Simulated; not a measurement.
**Nudged elastic band run: BFH₄Si₂**

input.yaml

```yaml
crystal:
  periodic: [false, false, false]
  atoms:
    - { symbol: B, position_ang: [0.353546, 1.766723, -0.457675] }
    - { symbol: Si, position_ang: [-0.687704, 0.130198, -0.454472] }
    - { symbol: Si, position_ang: [0.045792, -1.625375, 0.639199] }
    - { symbol: F, position_ang: [1.462074, -1.607147, 1.464971] }
    - { symbol: H, position_ang: [1.399198, 1.781924, 0.151325] }
    - { symbol: H, position_ang: [-0.031674, 2.748314, -1.053254] }
    - { symbol: H, position_ang: [-1.998109, -0.203387, -1.098419] }
    - { symbol: H, position_ang: [-0.543133, -2.99125, 0.808325] }
basis:
  gaussian: { orbitals: def2-SVP }
hamiltonian:
  xc: blyp
neb:
  order_check: false
  images: 5
  f_tol: 0.03
  max_iterations: 60
  final_atoms:
    - { symbol: B, position_ang: [0.35337585, 1.76725355, -0.45797375] }
    - { symbol: Si, position_ang: [-0.68680489, 0.12994962, -0.45426254] }
    - { symbol: Si, position_ang: [0.04624891, -1.62584425, 0.63983358] }
    - { symbol: F, position_ang: [1.46217086, -1.60867615, 1.46622772] }
    - { symbol: H, position_ang: [-0.03283476, 2.74752876, -1.05507803] }
    - { symbol: H, position_ang: [1.39876289, 1.78446682, 0.15154647] }
    - { symbol: H, position_ang: [-1.99712649, -0.20373888, -1.09814383] }
    - { symbol: H, position_ang: [-0.54380237, -2.99093945, 0.80785038] }
  initial_path:
    images:
      - { positions_ang: [[0.353546, 1.766723, -0.457675], [-0.687704, 0.130198, -0.454472], [0.045792, -1.625375, 0.639199], [1.462074, -1.607147, 1.464971], [1.399198, 1.781924, 0.151325], [-0.031674, 2.748314, -1.053254], [-1.998109, -0.203387, -1.098419], [-0.543133, -2.99125, 0.808325]] }
      - { positions_ang: [[0.35999578, 1.77506762, -0.46884972], [-0.63487662, 0.13438489, -0.48328069], [-0.01067215, -1.64326636, 0.64389974], [1.34526738, -1.58751143, 1.54663593], [1.36555666, 1.85041314, -0.29468845], [-0.01441277, 2.71270186, -0.62166057], [-1.89388035, -0.22767143, -1.19058569], [-0.51698792, -3.01411831, 0.86852945]] }
      - { positions_ang: [[0.36644555, 1.78341225, -0.48002444], [-0.58204924, 0.13857178, -0.51208939], [-0.06713631, -1.66115772, 0.64860049], [1.22846075, -1.56787585, 1.62830086], [1.33191532, 1.91890229, -0.74070189], [0.00284846, 2.67708973, -0.19006714], [-1.7896517, -0.25195585, -1.28275237], [-0.49084283, -3.03698662, 0.9287339]] }
      - { positions_ang: [[0.37289533, 1.79175687, -0.49119917], [-0.52922186, 0.14275867, -0.54089808], [-0.12360046, -1.67904908, 0.65330123], [1.11165413, -1.54824028, 1.70996579], [1.29827398, 1.98739143, -1.18671534], [0.02010969, 2.64147759, 0.24152628], [-1.68542306, -0.27624028, -1.37491906], [-0.46469775, -3.05985493, 0.98893835]] }
      - { positions_ang: [[0.36638884, 1.7835891, -0.48012403], [-0.58174954, 0.13848899, -0.51201957], [-0.06698401, -1.66131414, 0.64881202], [1.22849304, -1.56838557, 1.62871976], [0.85457107, 2.24077054, -1.14283624], [0.47966076, 2.35580733, 0.21153301], [-1.7893242, -0.25207314, -1.28266065], [-0.49106596, -3.0368831, 0.92857569]] }
      - { positions_ang: [[0.35988234, 1.77542132, -0.46904889], [-0.63427722, 0.1342193, -0.48314105], [-0.01036755, -1.64357919, 0.6443228], [1.34533195, -1.58853086, 1.54747374], [0.41086815, 2.49414965, -1.09895713], [0.93921182, 2.07013707, 0.18153974], [-1.89322534, -0.22790601, -1.19040224], [-0.51743416, -3.01391128, 0.86821303]] }
      - { positions_ang: [[0.35337585, 1.76725355, -0.45797375], [-0.68680489, 0.12994962, -0.45426254], [0.04624891, -1.62584425, 0.63983358], [1.46217086, -1.60867615, 1.46622772], [-0.03283476, 2.74752876, -1.05507803], [1.39876289, 1.78446682, 0.15154647], [-1.99712649, -0.20373888, -1.09814383], [-0.54380237, -2.99093945, 0.80785038]] }
```

Run as:

```bash
$ dft run input.yaml --threads 1 --pin off --max-ram 2048MiB --backend cpu --events-out ev --progress --plain --runs-dir out
```

Output, in part (warnings, iteration lines, the closing report on the highest movable image, with atoms numbered from 0):

```
NEB end point (image 0): max|allowed force component| = 6.149e-3 eV/Å (the criterion of neb.relax_end_points is 1.000e-2)
NEB end point (image 6): max|allowed force component| = 1.558e-2 eV/Å (the criterion of neb.relax_end_points is 1.000e-2)
NEB iter   1: max|band force component| = 1.328e1 eV/Å  barrier→ = 4.1663 eV  barrier← = 4.1663 eV  Δτ_max = 0.1961 Å  (268 SCF iters)
NEB iter   2: max|band force component| = 3.025e0 eV/Å  barrier→ = 0.8464 eV  barrier← = 0.8464 eV  Δτ_max = 0.1986 Å  (175 SCF iters)
NEB iter   3: max|band force component| = 1.236e0 eV/Å  barrier→ = 0.7322 eV  barrier← = 0.7322 eV  Δτ_max = 0.1009 Å  (176 SCF iters)
NEB iter   4: max|band force component| = 3.434e-1 eV/Å  barrier→ = 0.7115 eV  barrier← = 0.7115 eV  CI = image 3  Δτ_max = 0.0560 Å  (147 SCF iters)
NEB iter   5: max|band force component| = 9.357e-2 eV/Å  barrier→ = 0.7090 eV  barrier← = 0.7090 eV  CI = image 3  Δτ_max = 0.0392 Å  (154 SCF iters)
NEB iter   6: max|band force component| = 6.825e-2 eV/Å  barrier→ = 0.7071 eV  barrier← = 0.7071 eV  CI = image 3  Δτ_max = 0.0448 Å  (153 SCF iters)
NEB iter   7: max|band force component| = 7.405e-2 eV/Å  barrier→ = 0.7052 eV  barrier← = 0.7052 eV  CI = image 3  Δτ_max = 0.0226 Å  (153 SCF iters)
NEB iter   8: max|band force component| = 7.395e-2 eV/Å  barrier→ = 0.7025 eV  barrier← = 0.7025 eV  CI = image 3  Δτ_max = 0.0224 Å  (155 SCF iters)
NEB iter   9: max|band force component| = 1.018e-1 eV/Å  barrier→ = 0.6972 eV  barrier← = 0.6972 eV  CI = image 3  Δτ_max = 0.0224 Å  (151 SCF iters)
NEB iter  10: max|band force component| = 1.342e-1 eV/Å  barrier→ = 0.6896 eV  barrier← = 0.6896 eV  CI = image 3  Δτ_max = 0.0447 Å  (153 SCF iters)
NEB iter  11: max|band force component| = 2.037e-1 eV/Å  barrier→ = 0.6706 eV  barrier← = 0.6706 eV  CI = image 3  Δτ_max = 0.0224 Å  (151 SCF iters)
NEB iter  12: max|band force component| = 2.393e-1 eV/Å  barrier→ = 0.6589 eV  barrier← = 0.6589 eV  CI = image 3  Δτ_max = 0.0225 Å  (154 SCF iters)
NEB iter  13: max|band force component| = 2.715e-1 eV/Å  barrier→ = 0.6459 eV  barrier← = 0.6459 eV  CI = image 3  Δτ_max = 0.0449 Å  (155 SCF iters)
NEB iter  14: max|band force component| = 3.175e-1 eV/Å  barrier→ = 0.6180 eV  barrier← = 0.6180 eV  CI = image 3  Δτ_max = 0.0890 Å  (153 SCF iters)
NEB iter  15: max|band force component| = 3.448e-1 eV/Å  barrier→ = 0.5660 eV  barrier← = 0.5660 eV  CI = image 3  Δτ_max = 0.1742 Å  (150 SCF iters)
NEB iter  16: max|band force component| = 2.534e-1 eV/Å  barrier→ = 0.5318 eV  barrier← = 0.5318 eV  CI = image 3  Δτ_max = 0.1461 Å  (156 SCF iters)
NEB iter  17: max|band force component| = 1.668e-1 eV/Å  barrier→ = 0.5237 eV  barrier← = 0.5237 eV  CI = image 3  Δτ_max = 0.0588 Å  (153 SCF iters)
NEB iter  18: max|band force component| = 8.056e-2 eV/Å  barrier→ = 0.5201 eV  barrier← = 0.5201 eV  CI = image 3  Δτ_max = 0.1312 Å  (153 SCF iters)
NEB iter  19: max|band force component| = 3.131e-1 eV/Å  barrier→ = 0.5223 eV  barrier← = 0.5223 eV  CI = image 3  Δτ_max = 0.0678 Å  (153 SCF iters)
NEB iter  20: max|band force component| = 1.517e-1 eV/Å  barrier→ = 0.5173 eV  barrier← = 0.5173 eV  CI = image 3  Δτ_max = 0.0426 Å  (155 SCF iters)
NEB iter  21: max|band force component| = 3.178e-2 eV/Å  barrier→ = 0.5164 eV  barrier← = 0.5164 eV  CI = image 3  Δτ_max = 0.0062 Å  (158 SCF iters)
NEB iter  22: max|band force component| = 2.199e-2 eV/Å  barrier→ = 0.5164 eV  barrier← = 0.5163 eV  CI = image 3  Δτ_max = 0.0000 Å  (285 SCF iters)
Total energy: -19203.43533545 eV, -705.7132320220 hartree
Atom 0 at     0.295036     1.809766    -0.463510 Å, force     0.000949     0.006186     0.003482 eV/Å
Atom 1 at    -0.858340     0.163728    -0.118242 Å, force    -0.000985    -0.008410    -0.004296 eV/Å
Atom 2 at     0.167189    -1.691656     0.584736 Å, force     0.001385    -0.005197     0.017511 eV/Å
Atom 3 at     1.178504    -1.648103     1.887467 Å, force    -0.012784    -0.001983    -0.016651 eV/Å
Atom 4 at     1.203649     1.780689    -1.266103 Å, force    -0.000631     0.002287    -0.000193 eV/Å
Atom 5 at     0.075560     2.854544     0.112256 Å, force     0.000471    -0.007226    -0.005758 eV/Å
Atom 6 at    -1.438290    -0.299880    -1.444648 Å, force     0.004216     0.002177     0.008991 eV/Å
Atom 7 at    -0.623318    -2.969087     0.708044 Å, force     0.007379     0.012165    -0.003086 eV/Å
Dipole moment:    -0.068833     0.053722    -0.183429 e Å
```

It converged. A vibrational analysis at the climbing image gives one clearly imaginary mode, 394i cm⁻¹: a first-order saddle point.

Final band (atoms are numbered from 1 in the order of the input):

| image | path coordinate (Å) | energy (kcal/mol) | dihedral H6–B1–Si2–Si3 (°) |
| --- | --- | --- | --- |
| 0 | 0.00 | 0.0 | -180 |
| 1 | 0.76 | 2.4 | -164 |
| 2 | 1.51 | 8.1 | -146 |
| 3 | 2.27 | 11.9 | -123 |
| 4 | 3.11 | 6.9 | -87 |
| 5 | 3.95 | 1.3 | -47 |
| 6 | 4.79 | 0.0 | 0 |

Run time: 7.3 min on 1 thread of Intel(R) Xeon(R) Processor @ 2.50GHz (Skylake/Cascade Lake), on a shared host, peak memory 0.13 GiB.
